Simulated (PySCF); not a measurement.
These compounds are isomers of formula C9H7OP.

A. SMILES c1ccc(-c2occp2)cc1
B. `C#Cc1ccc(C(C)=O)pc1`
C. `InChI=1S/C9H7OP/c1-3-8-4-5-11-9(6-8)7(2)10/h1,4-6H,2H3`
D. SMILES c1ccc(-c2cocp2)cc1
E. SMILES C#Cc1cccpc1C(C)=O
F. SMILES C=Cc1oc2ccccc2p1

Spectrum 1. ¹H NMR (500 MHz, computed): δ 9.14 (m, 1H), 8.16 (m, 1H), 8.14 (m, 1H), 3.51 (s, 1H), 2.89 (s, 3H). ¹³C{¹H} NMR (computed): δ 200.5 (C), 175.7 (C), 162.6 (CH), 144.3 (CH), 139.9 (CH), 134.2 (C), 99.5 (CH), 89.2 (C), 32.8 (CH3).

Spectrum 2. ¹H NMR (500 MHz, computed): δ 8.42 (m, 2H), 8.07 (m, 1H), 7.65 (m, 2H), 7.51 (m, 1H), 7.44 (m, 1H). ¹³C{¹H} NMR (computed): δ 205.5 (C), 152.6 (CH), 139.2 (C), 134.4 (CH), 134.1 (CH), 132.9 (CH), 128.3 (CH).

Spectrum 3. ¹H NMR (500 MHz, computed): δ 9.41 (m, 1H), 8.56 (m, 1H), 8.33 (m, 1H), 3.07 (s, 1H), 2.68 (s, 3H). ¹³C{¹H} NMR (computed): δ 201.6 (C), 175.0 (C), 169.6 (CH), 145.0 (CH), 144.3 (CH), 126.5 (C), 90.8 (CH), 90.2 (C), 26.6 (CH3).

Spectrum 4. ¹H NMR (500 MHz, computed): δ 9.62 (m, 1H), 8.33 (m, 1H), 7.95 (m, 1H), 3.12 (s, 1H), 2.65 (s, 3H). ¹³C{¹H} NMR (computed): δ 201.4 (C), 174.8 (CH), 173.6 (C), 139.0 (CH), 138.9 (CH), 133.8 (C), 92.0 (CH), 89.9 (C), 26.6 (CH3).

Spectrum 5. ¹H NMR (500 MHz, computed): δ 8.39 (m, 1H), 7.93 (m, 1H), 7.77 (m, 1H), 7.57 (m, 1H), 7.30 (m, 1H), 6.53 (m, 1H), 5.64 (m, 1H). ¹³C{¹H} NMR (computed): δ 206.3 (C), 164.6 (C), 147.5 (C), 137.8 (CH), 135.1 (CH), 132.4 (CH), 127.7 (CH), 121.2 (CH2), 118.6 (CH).

Spectrum 6. ¹H NMR (500 MHz, computed): δ 8.93 (m, 1H), 8.64 (m, 1H), 8.10 (m, 2H), 7.71 (m, 2H), 7.56 (m, 1H). ¹³C{¹H} NMR (computed): δ 189.5 (CH), 152.7 (C), 150.0 (CH), 138.6 (C), 134.6 (CH), 133.3 (CH), 131.5 (CH).

- GFN2-xTB geometry
- GIAO PBE0/pcSseg-1 shieldings
- program: PySCF 2.14.0 with density-fitted response routines
- gas phase, relativity neglected, one conformer, one averaged value for each set of equivalent atoms

Referencing at the same level of theory: TMS for ¹H (σref 31.72) and ¹³C (σref 186.93). Splittings of carbon signals by F and P are missing where no couplings were computed. Where no couplings were computed, multiplicities follow the n + 1 count of equivalent neighbours, and m marks all less simple cases (inequivalent or close neighbours, rings, F or P nearby). Shifts are as computed. Against solution values, carbons near 30 ppm lie about +3 ppm off and those near 130 ppm about +5 ppm. Of 1211 compounds with measured shifts, 218 miss one by over three times the rms of a fit or turn the order of signals round; such compounds aren't used in these exercises.

Problem. Which spectrum belongs to which compound?

Solution. 1–E, 2–A, 3–C, 4–B, 5–F, 6–D.

- Spectrum 1 (E): 9 ¹³C signals; δC 200.5 is a ketone carbonyl carbon; δC 139.9 is an aromatic CH.
- Spectrum 2 (A): 7 ¹³C signals; δC 134.4 is an aromatic CH; δC 134.1 is an aromatic CH.
- Spectrum 3 (C): 9 ¹³C signals; δC 201.6 is a ketone carbonyl carbon; δC 90.8 is a terminal alkyne carbon.
- Spectrum 4 (B): 9 ¹³C signals; δC 201.4 is a ketone carbonyl carbon; δC 139.0 is an aromatic CH.
- Spectrum 5 (F): 9 ¹³C signals; δC 137.8 is an alkene CH; δC 135.1 is an aromatic CH.
- Spectrum 6 (D): 7 ¹³C signals; δC 134.6 is an aromatic CH; δC 133.3 is an aromatic CH.

Run times: 6 timed runs behind this (PBE0/pcSseg-1 NMR shielding; inputs of 18 atoms) took 46 s to 2.3 min of wall time each (median 56 s), on one thread of various Arm Neoverse and Intel Xeon processors (where recorded). Some hosts were shared, so the times are rough.
